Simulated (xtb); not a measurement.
The aim was a calculation of C$_{2}$H$_{5}$N, charge +1, doublet, geometry from GFN2-xTB (a state made from the parent by changing its charge; the spin is typed, not shown lowest), atoms displaced at random by about 0.06 Å a coordinate with xtb 6.7.1 with GFN2-xTB.

Here is a job for xtb.
```
$ xtb mol.xyz --gfn 2 --chrg 1 --uhf 1 --opt --cycles 2 --json

# file mol.xyz
8

C      1.29668337    -0.31728403     0.11092012
N     -0.11235153     0.26484208    -0.01165905
C     -1.31760158     0.23653591    -0.20061416
H      1.86736493     0.37802180    -0.49369562
H      1.60225480    -0.22995226     1.13797775
H      1.25240189    -1.24538588    -0.32721880
H     -1.84109886    -0.72286672    -0.46546955
H     -1.89407780     1.02399180     0.16347846
```

What the program printed (banner, timings and long lists left out):

```
     8   1 H        0.921     0.200     1.097     1.638

 Mol. C6AA /au·bohr⁶  :        391.006328
 Mol. C8AA /au·bohr⁸  :       8676.019784
 Mol. α(0) /au        :         30.370839

Wiberg/Mayer (AO) data.
largest (>0.10) Wiberg bond orders for each atom

 ---------------------------------------------------------------------------
     #   Z sym  total        # sym  WBO       # sym  WBO       # sym  WBO
 ---------------------------------------------------------------------------
     1   6 C    3.945 --     2 N    1.263     5 H    0.882     4 H    0.877
                             6 H    0.811
     2   7 N    3.487 --     3 C    2.026     1 C    1.263
     3   6 C    3.935 --     2 N    2.026     8 H    0.859     7 H    0.840
     4   1 H    0.966 --     1 C    0.877
     5   1 H    0.967 --     1 C    0.882
     6   1 H    0.944 --     1 C    0.811
     7   1 H    0.949 --     3 C    0.840
     8   1 H    0.954 --     3 C    0.859
 ---------------------------------------------------------------------------

Topologies differ in total number of bonds
Writing topology from bond orders to xtbtopo.mol

molecular dipole:
                 x           y           z       tot (Debye)
 q only:        0.033      -0.198      -0.046
   full:       -0.069      -0.261      -0.083       0.718
molecular quadrupole (traceless):
                xx          xy          yy          xz          yz          zz
 q only:        7.460      -1.934      -2.869       0.850       0.490      -4.591
  q+dip:        7.602      -1.607      -2.446       0.888       0.998      -5.156
   full:        7.084      -1.687      -2.579       0.741       0.621      -4.506

optimized geometry written to: xtbopt.xyz

           -------------------------------------------------
          | TOTAL ENERGY               -9.206732254115 Eh   |
          | GRADIENT NORM               0.091194583660 Eh/α |
          | HOMO-LUMO GAP               3.080806013447 eV   |
           -------------------------------------------------

normal termination of xtb
```

### Question
Find the mistake and give the fix.

### Answer
--cycles 2 stops the optimiser early. The run doesn't converge: `*** FAILED TO CONVERGE GEOMETRY OPTIMIZATION IN 2 ITERATIONS ***`. Mend: leave the default.
```diff
-$ xtb mol.xyz --gfn 2 --chrg 1 --uhf 1 --opt --cycles 2 --json
+$ xtb mol.xyz --gfn 2 --chrg 1 --uhf 1 --opt --json
```
The mended run converges to -9.21323 Eh.
